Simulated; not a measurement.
A set of 12 reactions (ligand exchange), with CCSD(T)/CBS values in kJ/mol:

| reaction | ΔE |
| --- | --- |
| `NBN` + `OCF` → `NBOCF` + NH₃ | -24.2 |
| `CBBF` + `C#C[SeH]` → `C#C[Se]BF` + `BC` | -97.5 |
| `C=[N][SbH2]` + `[OH][GaH2]` → `[GaH2][O][SbH2]` + `C=N` | -23.7 |
| `C[SiH2][SiH](O)O` + `O[SiH](O)S` → `O[SiH](O)S[SiH](O)O` + `C[SiH3]` | -103.0 |
| `FC/C=C/[SiH3]` + `C=C[SiH2]N` → `C=C[SiH2]N[SiH3]` + `C=CCF` | -55.5 |
| `[F][Al]([F])[SH]` + `BS` → `B[S][Al]([F])[F]` + H₂S | 1.6 |
| `C[N]([GeH3])BF` + `C=N` → `C=NBF` + `C[NH][GeH3]` | 60.9 |
| `BC(C)Cl` + `BS` → `BSB` + `CCCl` | -55.2 |
| `N[SiH](N)F` + `N[SiH2]N` → `N[SiH2]N[SiH](N)F` + NH₃ | -12.4 |
| `F[CH](F)[GeH3]` + `CCN` → `CC[NH][GeH3]` + `FCF` | -41.0 |
| `[SiH3]C1[SiH2]S1` + `NC(O)(O)F` → `NC(O)(F)O[SiH3]` + `C1[SiH2]S1` | -68.9 |
| `N[SiH](N)F` + `CBO` → `CBO[SiH](N)F` + NH₃ | -37.3 |

Computed with an electronic-structure code on PBE0-D4/def2-TZVP structures; ΔE is electronic, products minus reactants. CCSD(T)/CBS adds triple-zeta CCSD(T) − MP2 to the extrapolated MP2 energy (def2 sets, frozen cores). This one scheme is used for every species. Functionals use def2-TZVPP. B3LYP here is the variant with VWN-RPA as its local correlation; programs differ in this. Elements past krypton have def2 core potentials. For Ga, Ge, Sb, Se outer-core shells are correlated without core-valence functions, which leaves a few kJ/mol of doubt a bond. Scalar relativity is left out up to krypton. One conformer a species, not always the lowest. Close contacts that the SMILES don't draw, and that count in the energies: H···Al 1.92 Å in `B[S][Al]([F])[F]`; Cl···B 2.13 Å in `BC(C)Cl`.

(1) Give the mean, mean absolute and largest difference (level minus CCSD(T)/CBS, kJ/mol) for: B3LYP-D4, ωB97X-V, ωB97M-V, PBE, PBE0, HF/def2-TZVPP, MP2/def2-TZVPP, CCSD/def2-TZVPP, CCSD(T)/def2-TZVPP, HF/def2-QZVPP, MP2/def2-QZVPP, SCS-MP2/def2-QZVPP, HF/CBS(def2), MP2/CBS(def2). (Estimate.)

The largest T1 diagnostic in the set is 0.016, for `[GaH2][O][SbH2]` (customary mark 0.02).

CCSD(T)/CBS is a level of theory with its own doubt, and the functionals carry their triple-zeta basis error, so these figures describe this set and don't rank the functionals.

Answers

(1) The calculation gave: 
```tsv
level	mean	mean absolute	largest
B3LYP-D4	0.7	3.6	-12.2
ωB97X-V	1.5	2.9	6.7
ωB97M-V	1.2	3.1	6.2
PBE	6.6	9.8	-19.2
PBE0	4.5	6.9	-14.2
HF/def2-TZVPP	-3.0	11.0	24.7
MP2/def2-TZVPP	-1.4	3.4	-9.2
CCSD/def2-TZVPP	0.4	2.4	5.7
CCSD(T)/def2-TZVPP	0.4	1.5	3.6
HF/def2-QZVPP	-3.5	11.6	-24.7
MP2/def2-QZVPP	-1.8	2.8	-9.7
SCS-MP2/def2-QZVPP	-1.9	2.9	-6.8
HF/CBS(def2)	-3.6	11.7	-24.8
MP2/CBS(def2)	-1.8	3.1	-10.3
```

Wall-clock times of runs on species here (3 to 14 atoms): PBE0-D4/def2-TZVPP single point (43 runs), 0.25 to 6.5 s each on 2 to 4 threads, plus one NVIDIA H100 GPU for 4 of the runs; B97M-V/def2-TZVPP single point (37 runs), 0.55 to 21 s each on 2 to 4 threads; MP2/def2-QZVPP single point (33 runs), 2.5 to 54 s each on 2 to 4 threads, plus one NVIDIA H100 GPU for 5 of the runs; PBE0-D4/def2-TZVP vibrational analysis (37 runs), 2.9 s to 5.3 min each on 2 to 4 threads, plus one NVIDIA H100 GPU for one of the runs. They ran on various AMD EPYC, Arm Neoverse and Intel Xeon processors (where recorded). Some hosts and some GPUs were shared, so the times are rough. The program was a development build.
